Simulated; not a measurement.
The numbers below are computed, except where a source is named.
All-electron atom: Ds88+ in [Ar] 3d4 (the NIST ground configuration).

Code: a radial shooting solver on a logarithmic mesh with Libxc functionals. Model: Dirac Kohn-Sham, LDA (Slater exchange, Perdew-Wang correlation), spin-unpolarised, spherical densities, point nucleus; open shells fill j = l - 1/2 first.

Energy parts (hartree):
| part | energy |
|---|---|
| total | -35308.8874 |
| kinetic | 53940.6934 |
| electron-nucleus | -92319.6280 |
| Hartree | 3417.9942 |
| exchange-correlation | -347.9471 |

Orbitals (lengths in bohr, moments of r in powers of bohr; <r^-3> diverges for s and p1/2; r(max) is where P^2 peaks):
orbital  occ.  eigenvalue (hartree)    r(max)       <r^4>      <r^2>  <r^-3>
1s1/2       2             -7033.886  0.005470   6.855e-08  0.0001482       -
2s1/2       2             -1645.250   0.03559   8.172e-06   0.002098       -
2p1/2       2             -1604.340   0.02357   4.355e-06   0.001371       -
2p3/2       4             -1239.740   0.03520  0.00001223   0.002495   69980
3s1/2       2             -623.7160    0.1005   0.0002577    0.01303       -
3p1/2       2             -607.7722   0.09157   0.0002070    0.01137       -
3p3/2       4             -511.6841    0.1126   0.0004118    0.01637   21020
3d3/2       4             -492.5962   0.08439   0.0002342    0.01174    3857
3d5/2       0             -475.0191   0.08951   0.0002789    0.01297    2618

The highest occupied level is 3d3/2 at -13404.2 eV. The density falls to 0.001 e/bohr^3 at r = 0.40 bohr. Summed over all electrons, <r^2> = 0.1785 bohr^2, which gives a Langevin (diamagnetic) susceptibility term of -0.141 x 10^-6 cm^3/mol.

Cost: the calculation behind this took 0.09 s of wall time on one thread (processor not recorded).
